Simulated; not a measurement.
A set of 12 reactions (redistribution), with CCSD(T)/CBS values in kJ/mol:

```json
{"reaction": "`C[BH][GaH2]` + `C[SiH2]/C(F)=C\\F` → `F/C=[C](/F)[GaH2]` + `CB[SiH2]C`", "ΔE": "3.9"}
{"reaction": "`[OH][Ge][O][SiH3]` + `O[SiH2][SiH3]` → `[OH][Ge][OH]` + `[SiH3]O[SiH2][SiH3]`", "ΔE": "1.6"}
{"reaction": "`C[SiH2][Se]C#N` + `BC=O` → `C[SiH2][Se]C=O` + `BC#N`", "ΔE": "-81.7"}
{"reaction": "`B[CH2][AlH2]` + `CC(C)[NH][GaH][F]` → `B[NH][GaH][F]` + `CC(C)[CH2][AlH2]`", "ΔE": "-105.9"}
{"reaction": "`[ZnH][SiH]1N[SiH2]1` + `FB(Cl)CCl` → `F[B]([ZnH])CCl` + `Cl[SiH]1N[SiH2]1`", "ΔE": "32.7"}
{"reaction": "`CBC[SiH2]O` + `OC(=S)OC[SiH3]` → `O[SiH2]OC[SiH3]` + `CBCC(O)=S`", "ΔE": "-63.2"}
{"reaction": "`NB(F)[SiH3]` + `C[O][SbH][F]` → `NB(F)F` + `C[O][SbH][SiH3]`", "ΔE": "-116.1"}
{"reaction": "`[CH3][Zr]([CH3])([F])[F]` + `[OH][Ge][Br]` → `[CH3][Zr]([OH])([F])[F]` + `[CH3][Ge][Br]`", "ΔE": "-75.3"}
{"reaction": "`[F][Zr]([F])([F])[I]` + `[CH3][GaH2]` → `[CH3][Zr]([F])([F])[F]` + `[GaH2][I]`", "ΔE": "34.1"}
{"reaction": "`[SiH3][O][Al]([SH])[Cl]` + `[CH3][Ge][F]` → `[CH3][Al]([SH])[Cl]` + `[F][Ge][O][SiH3]`", "ΔE": "18.0"}
{"reaction": "`O=C[SiH2]CS` + `F[SiH2][SiH2]S` → `SC[SiH2]S` + `O=C[SiH2][SiH2]F`", "ΔE": "-3.7"}
{"reaction": "`[OH][Ge][O][SiH3]` + `C[CH2][In]([OH])[Cl]` → `[SiH3][O][Ge][Cl]` + `C[CH2][In]([OH])[OH]`", "ΔE": "54.0"}
```

Computed with an electronic-structure code on PBE0-D4/def2-TZVP structures; ΔE is electronic, products minus reactants. CCSD(T)/CBS is the MP2 limit (def2-TZVPP, def2-QZVPP) plus CCSD(T) − MP2 in def2-TZVPP, frozen cores. This one scheme is used for every species. Double bonds are as drawn, so ΔE can hold a change between cis and trans. DFT in def2-TZVPP. B3LYP here is the variant with VWN-RPA as its local correlation; programs differ in this. def2 core potentials past Kr. For Br, Ga, Ge, I, In, Sb, Se, Zr outer-core shells are correlated without core-valence functions, which leaves a few kJ/mol of doubt a bond. Scalar relativity is left out up to krypton. One conformer a species, not always the lowest.

**Question.** Give the mean, mean absolute and largest difference (level minus CCSD(T)/CBS, kJ/mol) for: PBE-D4, r2SCAN-D4, B3LYP-D4, ωB97X-V, B2PLYP, PBE, PBE0, B3LYP, HF/def2-TZVPP, SCS-MP2/def2-TZVPP, MP2/def2-QZVPP, SCS-MP2/def2-QZVPP, MP2/CBS(def2), CCSD/CBS(def2). (An estimate is asked.)

**Answer.** The program gave:
| level | mean | mean absolute | largest |
| --- | --- | --- | --- |
| PBE-D4 | 2.2 | 5.9 | 14.3 |
| r2SCAN-D4 | 2.3 | 4.1 | 11.8 |
| B3LYP-D4 | 0.0 | 2.8 | 5.8 |
| ωB97X-V | 1.7 | 3.4 | 10.0 |
| B2PLYP | 0.6 | 2.3 | 3.7 |
| PBE | 2.6 | 6.2 | 15.2 |
| PBE0 | 1.5 | 4.0 | 13.4 |
| B3LYP | 0.7 | 3.4 | -6.6 |
| HF/def2-TZVPP | -1.5 | 7.1 | -16.6 |
| SCS-MP2/def2-TZVPP | 0.2 | 2.6 | 6.0 |
| MP2/def2-QZVPP | -0.2 | 2.2 | 7.7 |
| SCS-MP2/def2-QZVPP | -0.1 | 1.7 | -4.4 |
| MP2/CBS(def2) | -0.6 | 1.7 | 5.5 |
| CCSD/CBS(def2) | -0.5 | 1.6 | 3.9 |

The largest T1 diagnostic in the set is 0.021, for `BC=O` (customary mark 0.02).

CCSD(T)/CBS is a level of theory with its own doubt, and the functionals carry their triple-zeta basis error, so these figures describe this set and don't rank the functionals.

Wall-clock times of runs on species here (4 to 16 atoms): PBE-D4/def2-TZVPP single point (47 runs), 0.75 to 8.5 s each on 2 to 4 threads, plus one NVIDIA H100 GPU for 2 of the runs; B3LYP-D4/def2-TZVPP single point (47 runs), 1 to 15 s each on 2 to 4 threads, plus one NVIDIA H100 GPU for 2 of the runs; wB97X-V/def2-TZVPP single point (47 runs), 2.3 to 22 s each on 2 to 4 threads, plus one NVIDIA H100 GPU for 2 of the runs; MP2/def2-QZVPP single point (43 runs), 3.1 to 68 s each on 2 to 4 threads, plus one NVIDIA H100 GPU for 3 of the runs; PBE0-D4/def2-TZVP relaxation (47 runs), 5.5 s to 3.1 min each on 2 to 4 threads, plus one NVIDIA H100 GPU for 3 of the runs; PBE0-D4/def2-TZVP vibrational analysis (36 runs), 11 s to 8.3 min each on 2 to 4 threads, plus one NVIDIA H100 GPU for one of the runs. They ran on various AMD EPYC and Arm Neoverse processors (where recorded). Some hosts and some GPUs were shared, and the program was a development build.
